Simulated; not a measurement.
`C=C=[CH][ZnH]` + CH₃NH₂ → `C[NH][ZnH]` + `C=C=C` at 700 K and 1 bar (ligand exchange at a Zn–C bond).

Isolated molecules relaxed with PBE0-D4/def2-TZVP; ΔE leaves out vibrations. CBS: MP2 limit from def2 TZ/QZ plus the TZ coupled-cluster correction, frozen cores. This one scheme is used for every species. Scalar relativity is left out up to krypton.

```json
{"species": "`C=C=[CH][ZnH]`", "CCSD(T)/CBS energy (Eh)": "-1894.86314", "H − E (kJ/mol)": "196.5", "S (J/(mol·K))": "402.2"}
{"species": "CH₃NH₂", "CCSD(T)/CBS energy (Eh)": "-95.75281", "H − E (kJ/mol)": "207.6", "S (J/(mol·K))": "296.6"}
{"species": "`C[NH][ZnH]`", "CCSD(T)/CBS energy (Eh)": "-1874.12279", "H − E (kJ/mol)": "211.9", "S (J/(mol·K))": "386.4"}
{"species": "`C=C=C`", "CCSD(T)/CBS energy (Eh)": "-116.49399", "H − E (kJ/mol)": "189.5", "S (J/(mol·K))": "308.4"}
```

H − E and S are ideal-gas, rigid-rotor, harmonic terms from PBE0-D4/def2-TZVP. 1 Eh = 2625.50 kJ/mol, R = 8.31446 J/(mol·K).

Problem. By hand: ΔE, ΔH, ΔS and ΔG.

Solution. ΔE = (-1874.12279) + (-116.49399) − (-1894.86314) − (-95.75281) = -0.00083 Eh = -2.2 kJ/mol. Δ(H − E) = 211.9 + 189.5 − 196.5 − 207.6 = -2.7, so ΔH = -4.9 kJ/mol. ΔS = 386.4 + 308.4 − 402.2 − 296.6 = -4.0 J/(mol·K). ΔG = -4.9 − 700 × (-4.0)/1000 = -2.1 kJ/mol.

Problem. By hand: the equilibrium constant, and the temperature at which ΔG would vanish if ΔH and ΔS stayed fixed.

Solution. log₁₀ K = −ΔG/(RT ln 10) = 0.2. ΔG = 0 at ΔH/ΔS = 1225 K, though so small a ΔH makes that figure unsure.

TΔS isn't small against ΔH here. The sign of ΔG lies within the doubt. A doubt of 5 kJ/mol in ΔE shifts log₁₀ K by 0.4 here. These are equilibria of isolated gas molecules and say nothing of rates. Largest T1 diagnostic: 0.015 (customary marks: 0.02 for closed shells, 0.045 for open ones).

Wall times of runs on species here (7 to 8 atoms): PBE0-D4/def2-TZVP relaxation (4 runs), 4.2 to 49 s each; PBE0-D4/def2-TZVP vibrational analysis (4 runs), 21 s to 2.4 min each. They ran on 2 to 4 threads of various AMD EPYC, Arm Neoverse and Intel Xeon processors (where recorded). Some hosts were shared, so the times are rough. The program was a development build.
